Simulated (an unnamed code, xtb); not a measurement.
**Relative energy of two isomers of C3H9PSi**

Structure X is `P[SiH]1CCC1`, a singlet and structure Y is `C=C(C)[SiH2]P`, a singlet. Both are isolated molecules in the gas phase, relaxed with B3LYP-D3(BJ)/def2-SVP; the shapes shown needn't be the lowest conformers.

X (Å):

| atom | x (Å) | y (Å) | z (Å) |
| --- | --- | --- | --- |
| C | 1.8655 | 2.3919 | 0.1659 |
| C | 2.4145 | 0.9386 | 0.0027 |
| C | 1.2254 | 0.2452 | -0.7363 |
| P | -1.4494 | 2.5416 | -1.4481 |
| Si | 0.1252 | 1.6491 | -0.0698 |
| H | -1.5672 | 3.7501 | -0.6914 |
| H | -0.4855 | 3.0894 | -2.3515 |
| H | -0.5577 | 1.3145 | 1.2170 |
| H | 2.1415 | 2.9170 | 1.0916 |
| H | 2.1443 | 3.0271 | -0.6907 |
| H | 3.3807 | 0.8731 | -0.5257 |
| H | 2.5572 | 0.4790 | 0.9942 |
| H | 1.3388 | 0.3130 | -1.8309 |
| H | 1.0337 | -0.8050 | -0.4740 |

Y (Å):

```tsv
atom	x (Å)	y (Å)	z (Å)
C	-0.1414	-0.9677	-1.6462
C	-0.3333	-0.7597	-0.3336
C	-1.1583	0.3908	0.1891
P	1.8526	-0.6654	2.2400
Si	0.4702	-1.9122	0.9181
H	-0.5834	-0.3069	-2.4028
H	0.4598	-1.8016	-2.0219
H	-1.5590	1.0108	-0.6285
H	-2.0076	0.0278	0.7936
H	-0.5614	1.0391	0.8535
H	1.1721	-3.0175	0.2033
H	-0.5570	-2.4939	1.8347
H	2.8830	-0.5797	1.2527
H	2.4328	-1.7999	2.8890
```

Quicker runs give these differences E(Y) − E(X): GFN2-xTB +0.131 eV; HF/STO-3G +1.124 eV (at GFN2-xTB geometries); r2SCAN-D4/def2-SVP +0.209 eV (at GFN2-xTB geometries).

Q: Estimate E(Y) − E(X) at the level CCSD(T)/def2-SVP + ΔMP2/def2-TZVPP.

A: Calculated at CCSD(T)/def2-SVP + ΔMP2/def2-TZVPP: E(Y) − E(X) = +0.170 eV, so structure X lies lower.

Level by level:

```
                             level               geometry  E(Y) − E(X) (eV)  departure from the last row (eV)  job, with rough time for the two
                          GFN2-xTB               GFN2-xTB              +0.131                            −0.040                      optimisation
                         HF/STO-3G               GFN2-xTB              +1.124                            +0.954              single point, 0.82 s
                r2SCAN-D4/def2-SVP               GFN2-xTB              +0.209                            +0.039                 single point, 6 s
             B3LYP-D3(BJ)/def2-SVP  B3LYP-D3(BJ)/def2-SVP              +0.092                            −0.079             optimisation, 2.2 min
                       HF/def2-SVP  B3LYP-D3(BJ)/def2-SVP              −0.042                            −0.212           part of the CCSD(T) run
                      MP2/def2-SVP  B3LYP-D3(BJ)/def2-SVP              +0.198                            +0.028           part of the CCSD(T) run
                  CCSD(T)/def2-SVP  B3LYP-D3(BJ)/def2-SVP              +0.087                            −0.083                      single point
CCSD(T)/def2-SVP + ΔMP2/def2-TZVPP  B3LYP-D3(BJ)/def2-SVP              +0.170                                                  single point, 73 s
```

As drawn, Y has 1 C=C, 1 Si–H in place of 1 C–Si, 1 C–C, 1 C–H. Structure X has a 4-membered ring, Y no ring.

HF/def2-SVP puts the two in the other order. The largest departure from CCSD(T)/def2-SVP + ΔMP2/def2-TZVPP is that of HF/STO-3G, 0.954 eV. The last row adds to CCSD(T) the change of the MP2 difference between the two basis sets, here +0.083 eV.

With thermal terms from frequencies at re-optimised GFN2-xTB minima (ideal gas, soft modes damped towards free rotors, one conformer each, 298.15 K, 1 atm): on the last row, ΔE + ΔZPE = +0.032, ΔH = +0.061, ΔG = +0.011 eV. In free energy the two are nearly level.

The correlated steps freeze 13 core orbitals. Run with the unnamed code, xtb 6.7.1; the last row on 2 threads of Intel(R) Xeon(R) Processor @ 2.70GHz on a shared host.
